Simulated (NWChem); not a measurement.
```tsv
	SMILES	formula	geometry optimised at
A	[Cl][Sn]([Cl])([F])[CH3]	CH3Cl2FSn	PBE0/def2-SVP
B	[CH3][Sc]([OH])[OH]	CH5O2Sc	PBE0/def2-SVP
C	[Cl][Be][GeH3]	BeGeH3Cl	PBE0/def2-SVP
D	[S](C)[Mg][Br]	CH3BrMgS	PBE0/def2-SVP
```

Q: Rank by dipole moment, lowest first, as NWChem gives it at r2SCAN0/def2-SVP; def2 core potentials past Kr. Flexible species stand in one conformer each, which need not be the lowest.

A: C (0.24 D), D (1.82 D), B (2.76 D), A (4.02 D)
